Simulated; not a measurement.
Species: the gallium ion Ga2+. Configuration: [Ar] 3d10 4s1 (the NIST ground configuration). All-electron calculation, Dirac Kohn-Sham, PBE, spin-unpolarised, spherical densities, finite nucleus; Fermi nuclear charge, rms radius 3.9973 fm. Program: a radial shooting solver on a logarithmic mesh with Libxc functionals.

Radial electron density D(r) = 4 pi r^2 rho(r):

r (bohr)  D(r) (e/bohr)
0.001861         0.9321
0.002132          1.195
0.002443          1.527
0.002798          1.947
0.003206          2.474
0.003673          3.133
0.004208          3.950
0.004821          4.956
0.005524          6.184
0.006328          7.668
0.007192          9.327
0.00824           11.39
0.009441          13.79
0.01082           16.51
0.01239           19.52
0.0142            22.77
0.01627           26.14
0.01863           29.47
0.02135           32.56
0.02446           35.18
0.02802           37.07
0.03211           38.03
0.03678           37.94
0.04214           36.85
0.04828           35.03
0.05531           32.93
0.06337           31.21
0.0726            30.53
0.08318           31.38
0.0953            33.83
0.1092            37.41
0.1241            40.89
0.1422            43.43
0.1629            43.61
0.1866            40.86
0.2138            35.66
0.2449            29.45
0.2806            24.15
0.3215            21.34
0.3683            21.44
0.422             23.55
0.4835            25.87
0.5539            26.67
0.6346            25.11
0.7271            21.44
0.833             16.67
0.9543            11.92
1.093             7.970
1.253             5.110
1.435             3.235
1.644             2.071
1.884             1.346
2.141            0.8907
2.453            0.5498
2.81             0.3119
3.22             0.1570
3.689           0.06761
4.226           0.02404
4.842          0.006812
5.547          0.001486
6.355         0.0002412

D(r) has 3 maxima, at r = 0.0340, 0.154, 0.545 bohr, and minima at 0.0726, 0.343 bohr, inside which lie 2.11, 10.96 electrons.

Time and hardware: the run behind this took 0.14 s on one thread of Arm Neoverse N1. The host was shared with other jobs.
